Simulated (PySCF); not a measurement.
Dipole response of Rn (radon, neutral)

[Rn], closed-shell 1S. Computed with PySCF 2.14 in aug-cc-pVQZ-PP with one added diffuse shell each of s, p, d, f, g type with ECP60MDF (8s8p6d4f3g, 117 functions), with scalar relativity through the core potential. Coupled (time-dependent) response in atomic units; α is the mean over directions.

| method | mean α (bohr³) | C₆ (like pair) | S(−4) |
| --- | --- | --- | --- |
| UHF | 32.82 | 397.2 | 178.4 |
| PBE | 35.78 | 439.3 | 233.7 |
| PBE0 | 34.34 | 419.0 | 205.1 |

S(−4) is the Cauchy moment in α(ω) = α(0) + S(−4) ω² + …

Reference α: 35 ± 2 bohr³ (recommended; Schwerdtfeger and Nagle, table of static dipole polarizabilities (2023 update)). Published C₆: 408.0 (Gould and Bucko (2016)).

α(iu) at PBE:

| u (hartree) | α(iu) (bohr³) |
| --- | --- |
| 0 | 35.78 |
| 0.0500 | 35.21 |
| 0.100 | 33.64 |
| 0.200 | 28.87 |
| 0.300 | 23.81 |
| 0.500 | 16.04 |
| 0.750 | 10.39 |
| 1.00 | 7.273 |
| 1.50 | 4.228 |
| 2.00 | 2.838 |
| 3.00 | 1.587 |
| 5.00 | 0.7170 |

A single London oscillator, α(iu) = α/(1 + u²/ω²), gives C₆ = (3/4) ω α². Matching the computed C₆ needs ω = 4 × 439.3 / (3 × 35.78²) = 0.458 hartree.

Energies and moments cover only the electrons outside the core potential. Spin-orbit coupling, which splits the p, d and f shells strongly at this Z, is absent.
